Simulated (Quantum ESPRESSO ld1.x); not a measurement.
Input (ld1.x (Quantum ESPRESSO 7.5)):

```
 &input
    zed=101.0,
    iswitch=1,
    rel=2,
    dft='RXC-VWN',
    config='[Ne] 3s2 3p4',
    rel_dist='energy',
    lsmall=.true.,
    prefix='ld1',
    max_out_wfc=37,
    file_charge='ld1.rho',
 /
```

Command: `OMP_NUM_THREADS=1 ld1.x < ld1.in > ld1.out`

Standard output:

```
     Program LD1 v.7.5 starts

     --------------------------- All-electron run ----------------------------

     dirac relativistic calculation

     atomic number is101.00
     dft =RXC-VWN   lsd =0 sic =0 latt =0  beta=0.20 tr2=1.0E-14
     Exchange-correlation= RXC-VWN
                           (   3   2   0   0   0   0   0)
     mesh =2153 r(mesh) =  99.57185 a.u. xmin = -8.00 dx = 0.00800
     1 Ry =  13.60569312 eV, c = 137.03599908

     n l j   nl                  e(Ry)          e(Ha)          e(eV)
     Spin orbit split results
     1 0 0.5 1S 1( 2.00)    -11274.1449     -5637.0725   -153392.5557
     2 0 0.5 2S 1( 2.00)     -2661.0266     -1330.5133    -36205.1111
     2 1 0.5 2P 1( 2.00)     -2598.5462     -1299.2731    -35355.0228
     2 1 1.5 2P 1( 4.00)     -2144.9105     -1072.4552    -29182.9937
     3 0 0.5 3S 1( 2.00)     -1058.0153      -529.0077    -14395.0319
     3 1 0.5 3P 1( 2.00)     -1035.4621      -517.7311    -14088.1798
     3 1 1.5 3P 1( 2.00)      -911.5643      -455.7822    -12402.4644
     Averaged results
     1 0     1S 1( 2.00)    -11274.1449     -5637.0725   -153392.5557
     2 0     2S 1( 2.00)     -2661.0266     -1330.5133    -36205.1111
     2 1     2P 1( 6.00)     -2296.1224     -1148.0612    -31240.3368
     3 0     3S 1( 2.00)     -1058.0153      -529.0077    -14395.0319
     3 1     3P 1( 4.00)      -952.8636      -476.4318    -12964.3695

     final scf error:  6.5E-15 reached in  18 iterations

     Etot =  -51600.365540 Ry,  -25800.182770 Ha, -702058.738573 eV

     Ekin =   72053.927649 Ry,   36026.963824 Ha,  980343.627894 eV
     Encl = -127320.622757 Ry,  -63660.311378 Ha,-1732285.321457 eV
     Eh   =    3991.335001 Ry,    1995.667500 Ha,   54304.879170 eV
     Exc  =    -325.005433 Ry,    -162.502716 Ha,   -4421.924181 eV

     normalization and overlap integrals

     s(1S/1S) =  1.000000  <r> =   0.0118  <r2> =    0.0002  r(max) =   0.0068
     s(1S/2S) = -0.000000
     s(1S/3S) = -0.000000
     s(2S/2S) =  1.000000  <r> =   0.0484  <r2> =    0.0028  r(max) =   0.0415
     s(2S/3S) = -0.000000
     s(2P/2P) =  1.000000  <r> =   0.0386  <r2> =    0.0019  r(max) =   0.0296
     s(2P/3P) =  0.000000
     s(2P/2P) =  1.000000  <r> =   0.0498  <r2> =    0.0030  r(max) =   0.0389
     s(2P/3P) =  0.000000
     s(3S/3S) =  1.000000  <r> =   0.1204  <r2> =    0.0167  r(max) =   0.1145
     s(3P/3P) =  1.000000  <r> =   0.1117  <r2> =    0.0147  r(max) =   0.1057
     s(3P/3P) =  1.000000  <r> =   0.1287  <r2> =    0.0193  r(max) =   0.1231

     ------------------------ End of All-electron run ------------------------
```

Run on one thread of a shared host, so times are rough (Intel(R) Xeon(R) Processor @ 2.60GHz): 0.59 s of CPU time, 0.62 s wall, 18 iterations on 2153 mesh points.
